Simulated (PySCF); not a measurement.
Members of one series of related molecules.

All values: CAM-B3LYP/def2-SVPD (PySCF) at PBE0-D3(BJ)/def2-SVP geometries, gas phase, one conformer each. Core orbitals are frozen in the response; Δα² is half the sum of the squared differences of the principal polarisabilities. The calculation is non-relativistic, for germanium too.

**Question.** Rank by polarisability anisotropy Δα, lowest first.
A. `[NH2:1][CH2:2][GeH3:3]` with H–N1–C2–Ge3 -175° and 67°
B. `Cl[B]([GeH3])Cl`
C. `C[C](=O)[GeH3]`
D. `Cl[C](Cl)(Cl)[GeH3]`
E. `[GeH3][CH]1CC1`
F. `C/N=[CH]\[GeH3]`

**Answer.** D (0.04 Å³), A (1.70 Å³), E (2.30 Å³), C (2.76 Å³), B (3.41 Å³), F (3.91 Å³).

**Question.** Rank by HOMO energy, highest first.
A. `F[C](F)(F)[GeH3]`
B. `[SH][GeH3]`
C. `C=C[CH2][GeH3]`
D. `Cl[B](Cl)[GeH3]`
E. `C[C]([GeH3])=C`
F. `C/N=[CH]\[GeH3]`

**Answer.** F (-8.27 eV), C (-8.42 eV), B (-8.66 eV), E (-8.83 eV), D (-9.71 eV), A (-10.94 eV).

**Question.** Rank by mean static polarisability, highest first.
A. `N(=[CH]/[GeH3])/C`
B. `F[CH](F)[GeH3]`
C. `Cl[B](Cl)[GeH3]`
D. `[BH2][GeH3]`
E. `Cl[C](Cl)(Cl)[GeH3]`
F. `[GeH3][SH]`

**Answer.** E (12.60 Å³), C (11.02 Å³), A (9.82 Å³), F (8.16 Å³), D (7.36 Å³), B (6.97 Å³).

All values together:

```tsv
SMILES	formula	μ (D)	HOMO (eV)	LUMO (eV)	α (Å³)	Δα (Å³)	electrons	α per electron (Å³)	ΔSCF removal energy (eV)
N[CH2][GeH3]	CH7GeN	1.63	-8.38	1.03	8.22	1.70	52	0.158	9.38
C/N=[CH]\[GeH3]	C2H7GeN	1.16	-8.27	0.25	9.82	3.91	58	0.169	9.06
F[C](F)(F)[GeH3]	CH3F3Ge	2.30	-10.94	0.71	6.99	0.76	68	0.103	12.00
Cl[C](Cl)(Cl)[GeH3]	CH3Cl3Ge	1.75	-9.82	0.01	12.60	0.04	92	0.137	10.58
[BH2][GeH3]	BGeH5	0.49	-9.74	-1.31	7.36	1.89	42	0.175	10.79
[GeH3][CH]1CC1	C3H8Ge	0.77	-9.54	1.14	9.81	2.30	58	0.169	10.35
C=C[CH2][GeH3]	C3H8Ge	0.47	-8.42	0.93	10.61	4.20	58	0.183	9.23
[SH][GeH3]	GeH4S	1.38	-8.66	0.45	8.16	2.39	52	0.157	9.71
C[C](=O)[GeH3]	C2H6GeO	2.66	-8.34	0.04	9.12	2.76	58	0.157	9.19
Cl[B](Cl)[GeH3]	BCl2GeH3	0.46	-9.71	-1.06	11.02	3.41	74	0.149	10.56
F[CH](F)[GeH3]	CH4F2Ge	1.99	-10.06	0.87	6.97	0.90	60	0.116	11.12
C=[C](C)[GeH3]	C3H8Ge	0.64	-8.83	0.97	10.41	3.38	58	0.180	9.62
```

Conformers: `[NH2:1][CH2:2][GeH3:3]` with H–N1–C2–Ge3 -175° and 67°; `[CH2:1]=[CH:2][CH2:3][GeH3:4]` with C1–C2–C3–Ge4 -107°.

**Question.** By how much does the ΔSCF value exceed −ε(HOMO) over the species that have both?

**Answer.** By 0.76 to 1.07 eV, 0.91 eV on average, over 12 species.

Time and hardware: 12 timed runs behind this (TDDFT CAM-B3LYP/def2-SVPD; inputs of 6 to 12 atoms) took 9.2 s to 1.7 min of wall time each (median 32 s), on one thread (processor not recorded).
